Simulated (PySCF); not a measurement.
A side-by-side comparison of computed properties.

First species: tert-butyl isocyanate, C5H9NO.
SMILES: `CC(C)(N=C=O)C`

Second species: C₅H₉NO.
InChI=1S/C5H9NO/c1-6(2)4-3-5-7/h3-5H,1-2H3/b4-3+

Levels: B97-2/pcSseg-2 for dipole moment, HOMO energy, LUMO energy and HOMO–LUMO gap; PBE0-D3(BJ)/def2-TZVP for rotational constant A and rotational constant C. Geometries: PBE0-D3(BJ)/def2-TZVP. Each species is one conformer at its optimised geometry, gas phase, non-relativistic unless stated; the electronic structure was computed with PySCF and density fitting.

Dipoles, sizes and rotational constants follow the conformer. The torsions of the flexible species, by atom-mapped SMILES:
- `[CH3:1][C:2]([CH3:3])([CH3:4])[N:5]=[C:6]=[O:7]`: C1–C2–N5–C6 -58°
- `[CH3:1][N:2]([CH3:3])/[CH:4]=[CH:5]/[CH:6]=[O:7]`: C1–N2–C4–C5 -2°, C4–C5–C6–O7 1°

**Question.** Which has the higher rotational constant A?

**Answer.** The second: 6.374 GHz against 4.610 GHz, a difference of 1.764 GHz.

**Question.** Which of the two has the higher HOMO energy, and by how much?

**Answer.** The second: -5.94 eV against -7.69 eV, a difference of 1.75 eV.

**Question.** Which has the higher HOMO–LUMO gap?

**Answer.** The first: 7.86 eV against 5.02 eV, a difference of 2.84 eV.

**Question.** Which has the higher dipole moment?

**Answer.** The second: 5.89 D against 3.13 D, a difference of 2.76 D.

**Question.** Which of the two has the higher LUMO energy, and by how much?

**Answer.** The first: 0.17 eV against -0.92 eV, a difference of 1.09 eV.

**Question.** Which has the higher rotational constant C?

**Answer.** The first: 1.627 GHz against 1.133 GHz, a difference of 0.494 GHz.

On the first: In atomic units the dipole is 1.23 e·bohr (1 au = 2.5417 D). Isolated species at its PBE0-D3(BJ)/def2-TZVP geometry, gas phase.

On the second: In atomic units the dipole is 2.32 e·bohr (1 au = 2.5417 D). Isolated species at its PBE0-D3(BJ)/def2-TZVP geometry (one conformer only).

Wall-clock times with 16 atoms in the input: B97-2/pcSseg-2 NMR shielding (2 runs), 75 to 99 s each; PBE0-D3(BJ)/def2-TZVP geometry optimisation (2 runs), 5.6 to 8.3 min each. They ran on one thread of AMD EPYC 7R43 or Arm Neoverse V1. Each time covers all that its run computed. The hosts were shared with other jobs.
